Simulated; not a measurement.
Ideal-gas functions of GeH5ISSi, SMILES `S[SiH2][GeH2][I]` at 298.15 K and 1 bar, from a frequency run at PBE0-D4/def2-TZVP.

Molar mass 264.71 g/mol, point group C1 (symmetry number 1), electronic degeneracy 1, moments of inertia 276.341, 684.952, 906.506 u Å². Harmonic wavenumbers (cm⁻¹, unscaled): 45, 69, 125, 229, 241, 343, 383, 475, 527, 597, 615, 675, 764, 833, 858, 926, 2143, 2160, 2218, 2235, 2666.

Use S(trans) = R[1.5 ln M + 2.5 ln T − 1.1517]; rotational temperatures θ = 24.2544 K / I; S(rot) = R[ln(√π/σ · √(T³/θAθBθC)) + 1.5]; for each mode x = 1.438777 ν̃/T, S = R[x/(eˣ − 1) − ln(1 − e⁻ˣ)] and H = RT x/(eˣ − 1); 1 cm⁻¹ = 0.0119627 kJ/mol; R = 8.31446 J/(mol·K).

Q: By hand: the entropy, in J/(mol·K).

A: Translation 178.4. Rotation: θ = 0.0878, 0.0354, 0.0268 K, giving 127.3. Vibration, mode by mode: 21.03, 17.50, 12.64, 7.89, 7.51, 5.01, 4.30, 3.03, 2.49, 1.90, 1.78, 1.41, 1.00, 0.76, 0.69, 0.53, 0.00, 0.00, 0.00, 0.00, 0.00, in all 89.5. Electronic 0.0. Sum 395.2 J/(mol·K).

Q: By hand: H − E and G − E in kJ/mol, counted from the electronic energy.

A: Zero-point energy ½ × 19127 × 0.0119627 = 114.4; thermal vibration 13.6; translation, rotation and pV give 4 RT = 9.9. H − E = 137.9 kJ/mol, and G − E = 137.9 − 298.15 × 395.2/1000 = 20.1 kJ/mol.

Vibration gives 23 % of the entropy, 51.2 J/(mol·K) of it from the modes under 150 cm⁻¹: soft modes count most, and the harmonic formula is weakest for them. The sum counts one conformer and one mirror image; others add a mixing term.

Wall times of runs on this molecule (9 atoms): PBE0-D4/def2-TZVP relaxation, 34 s; PBE0-D4/def2-TZVP vibrational analysis, 2.8 min. They ran on 4 threads of AMD EPYC 7B13. The hosts were shared, and the program was a development build.
